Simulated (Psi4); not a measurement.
The Psi4 input:
```
memory 2 GB

molecule {
1 2
  Si   -0.27091864   -0.35672587    0.33708443
  H    -1.03666430   -1.36504615   -0.39612972
  F     0.53661392    0.70657870   -0.48033915
}

set basis def2-svp
set reference uhf
set freeze_core true

energy('mp2')
print_variables()
```

Problem. What does this run give for the number of basis functions, MP2 correlation energy?

Solution. 
```
Property                        Value
-------------------------  ----------
number of basis functions          37
MP2 correlation energy     -0.2471 Eh
```

These values belong to the state on which the SCF converged, which isn't shown to be the lowest.
